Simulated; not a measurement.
Cu(NCMe)(OtBu) (C6H12CuNO). Charge 0, multiplicity 1. Geometry PBE-D4/def2-SVP; atoms count from 1.

```xyz
21

Cu    0.683    0.816    0.548
N     0.461    1.857    1.995
C     0.303    2.533    2.943
C     0.104    3.366    4.113
H     0.211    4.439    3.851
H     0.847    3.120    4.899
H    -0.912    3.208    4.530
O     1.012   -0.168   -0.907
C     0.125   -1.105   -1.460
C    -1.195   -0.420   -1.871
C     0.815   -1.695   -2.707
C    -0.169   -2.231   -0.447
H    -1.905   -1.115   -2.370
H    -1.695   -0.002   -0.970
H    -0.980    0.421   -2.561
H     1.046   -0.881   -3.424
H     0.187   -2.453   -3.219
H     1.774   -2.167   -2.413
H    -0.673   -1.805    0.448
H     0.783   -2.691   -0.113
H    -0.821   -3.028   -0.864
```

Estimate the Mulliken populations from the PBE0/def2-TZVP orbitals of the program.


| atom | charge (e) | d electrons |
| --- | --- | --- |
| Cu1 | 0.04 | 9.74 |
| N2 | 0.11 | – |
| C3 | -0.07 | – |
| C4 | -0.27 | – |
| H5 | 0.18 | – |
| H6 | 0.18 | – |
| H7 | 0.18 | – |
| O8 | -0.51 | – |
| C9 | 0.33 | – |
| C10 | -0.36 | – |
| C11 | -0.35 | – |
| C12 | -0.36 | – |
| H13 | 0.09 | – |
| H14 | 0.08 | – |
| H15 | 0.11 | – |
| H16 | 0.11 | – |
| H17 | 0.09 | – |
| H18 | 0.11 | – |
| H19 | 0.08 | – |
| H20 | 0.11 | – |
| H21 | 0.09 | – |
Mulliken values and Mayer orders depend strongly on the basis.

And the Mayer bond orders between bonded heavy atoms (over 0.3)?

Cu1–N2 0.81 (1.80 Å); Cu1–O8 0.93 (1.79 Å); N2–C3 2.60 (1.17 Å); C3–C4 1.00 (1.45 Å); O8–C9 0.96 (1.40 Å); C9–C10 0.96 (1.54 Å); C9–C11 0.95 (1.54 Å); C9–C12 0.96 (1.54 Å).
